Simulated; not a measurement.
Mulliken charges of CH$_{2}$BFTe, SMILES `FB1C[Te]1` from B3LYP/def2-TZVPP (PBE0-D4/def2-TZVP geometry).

```json
{"atom": "F1", "x (Å)": "-0.133", "y (Å)": "-2.084", "z (Å)": "0.395", "charge (e)": "-0.216"}
{"atom": "B2", "x (Å)": "-0.278", "y (Å)": "-0.840", "z (Å)": "0.026", "charge (e)": "0.227"}
{"atom": "C3", "x (Å)": "0.409", "y (Å)": "0.512", "z (Å)": "0.095", "charge (e)": "-0.308"}
{"atom": "Te4", "x (Å)": "-1.563", "y (Å)": "0.474", "z (Å)": "-0.994", "charge (e)": "0.000"}
{"atom": "H5", "x (Å)": "1.237", "y (Å)": "0.756", "z (Å)": "-0.564", "charge (e)": "0.148"}
{"atom": "H6", "x (Å)": "0.370", "y (Å)": "1.118", "z (Å)": "0.995", "charge (e)": "0.148"}
```

Task: By hand: the dipole of these point charges (1 e Å = 4.8032 D).

Result: Σ q r = (0.077, 0.379, -0.045) e Å, of length 0.389 e Å = 1.87 D.

Task: How does the dipole of the full density compare? (An estimate is asked.)

Result: The calculation gave: (0.163, 0.170, 0.051) e Å, 1.16 D; the point charges give 1.61 times that, at 37° from its direction.

Point charges leave out the atoms' own dipoles, such as those of lone pairs, and Mulliken's split depends on the basis, so the two needn't agree.

B3LYP here is the variant with VWN-RPA as its local correlation; programs differ in this.

Wall times of runs on this molecule (6 atoms): PBE0-D4/def2-TZVPP single point, 2.7 s; PBE0-D4/def2-TZVP relaxation, 25 s; PBE0-D4/def2-TZVP vibrational analysis, 82 s. They ran on 2 threads of Arm Neoverse V1. The hosts were shared with other jobs. The program was a development build.
